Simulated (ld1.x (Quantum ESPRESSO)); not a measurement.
## Cutoff test, Ac (Z = 89), TM

Ac (Z = 89), norm-conserving Troullier–Martins (Kleinman–Bylander form), made with ld1.x (Quantum ESPRESSO) 7.5 (PBE, scalar-relativistic). Core [Rn], reference 5f0 6d1 7s1 7p0 (charge +1). Waves: 7s (bound): rc 3.25 bohr; 7p (bound, empty): rc 3.95 bohr; 6d (bound): rc 3.50 bohr; 5f (bound, empty): rc 2.30 bohr. Local part: the f channel. Core correction: a·sin(br)/r model core inside 1.50 bohr.

The pseudo-atom Hamiltonian at the reference potential is diagonalised in spherical Bessel functions j_l(qr) that vanish at 20 bohr, with q² up to the cutoff. All-electron valence levels (Ry): 7s -0.6374, 7p -0.3779, 6d -0.5474, 5f -0.4113.

Task: How do the lowest levels (Ry) of each channel move with the cutoff, and are there ghosts?

Result:

| cutoff (Ry) | s #1 | s #2 | s #3 | p #1 | p #2 | p #3 | p #4 | d #1 | d #2 | f #1 | Σ f·Δε (mRy) |
| --- | --- | --- | --- | --- | --- | --- | --- | --- | --- | --- | --- |
| 8 | -10.8664 | -0.6371 | -0.2038 | -3.9037 | -0.3776 | -0.1251 | 0.0076 | -0.5465 | -0.1498 | -0.1029 | 1.2 |
| 10 | -11.8868 | -0.6372 | -0.2046 | -4.8692 | -0.3776 | -0.1253 | 0.0067 | -0.5473 | -0.1501 | -0.1048 | 0.2 |
| 12 | -12.6081 | -0.6373 | -0.2154 | -5.6786 | -0.3778 | -0.1259 | 0.0050 | -0.5474 | -0.1501 | -0.1072 | 0.1 |
| 15 | -13.1296 | -0.6584 | -0.6372 | -6.7004 | -0.3778 | -0.1268 | 0.0016 | -0.5474 | -0.1501 | -0.1132 | 0.1 |
| 400 | -14.0945 | -3.0424 | -0.6374 | -8.3939 | -0.4622 | -0.3779 | -0.1229 | -0.5474 | -0.1503 | -0.4113 | 0.0 |

Result: ghost states, extra bound levels that the all-electron valence spectrum of the same l lacks: s at -191.8 eV, p at -114.2 eV, s at -41.4 eV, p at -6.3 eV (a true bound ghost makes a file unfit for plane-wave use); 10 mRy is reached at 8 Ry and 1 mRy at 10 Ry.

The cutoffs count occupied waves only; the empty 5f level needs 45 Ry at the loose tolerance.

The run behind this took 1.9 s of wall time on one thread (processor not recorded).
